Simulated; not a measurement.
Results of a calculation; reference values are marked as such.
Species: the nobelium ion No2+. Configuration: [Rn] 5f14.

Level of theory: non-relativistic Kohn-Sham, LDA (Slater exchange, Perdew-Wang correlation), spin-unpolarised, spherical densities, point nucleus; relativity is left out, which matters for an element this heavy (a radial shooting solver on a logarithmic mesh with Libxc functionals).

Energy parts (hartree):
part                       energy
total                 -32782.6364
kinetic                32774.5048
electron-nucleus      -77788.5496
Hartree                12736.5549
exchange-correlation    -505.1464

Orbitals (lengths in bohr, moments of r in powers of bohr; r(max) is where P^2 peaks; r(90%) holds 90 % of the orbital's charge):
orbital	occ.	eigenvalue (hartree)	r(max)	<1/r>	<r^4>	r(90%)
1s	2	-4571.801	0.009845	101.4	2.164e-07	0.0263
2s	2	-809.8353	0.05311	24.15	0.00003328	0.0945
2p	6	-786.4624	0.04104	24.21	0.00002049	0.0838
3s	2	-211.0596	0.1426	9.599	0.001036	0.222
3p	6	-199.3159	0.1333	9.573	0.0008887	0.214
3d	10	-177.2980	0.1034	9.539	0.0005544	0.191
4s	2	-56.11144	0.3070	4.436	0.01860	0.454
4p	6	-50.48432	0.3027	4.368	0.01869	0.456
4d	10	-39.91558	0.2888	4.235	0.01835	0.456
4f	14	-25.09526	0.2398	4.035	0.01620	0.443
5s	2	-12.48303	0.6138	2.128	0.2968	0.904
5p	6	-10.15919	0.6274	2.039	0.3477	0.942
5d	10	-6.01148	0.6597	1.841	0.5227	1.05
6s	2	-1.97733	1.329	0.8681	8.797	2.12
6p	6	-1.35377	1.459	0.7613	15.16	2.43
5f	14	-1.06996	0.7570	1.366	2.645	1.53
6d	0	-0.51424	2.011	0.5037	87.06	3.78
7s	0	-0.47365	3.312	0.3405	323.5	5.23

The highest occupied level is 5f at -29.115 eV. For comparison, the ionisation energy in NIST's Atomic Spectra Database is 25.8 eV (semi-empirical). In exact Kohn-Sham theory the highest level is minus the ionisation energy, but local and semilocal functionals leave it too shallow, through self-interaction and a potential that decays too fast; potentials with the right tail come closer. Virial ratio -V/T = 2.00025.

Time and hardware: the run behind this needed 0.14 s of wall time on one thread (processor not recorded).
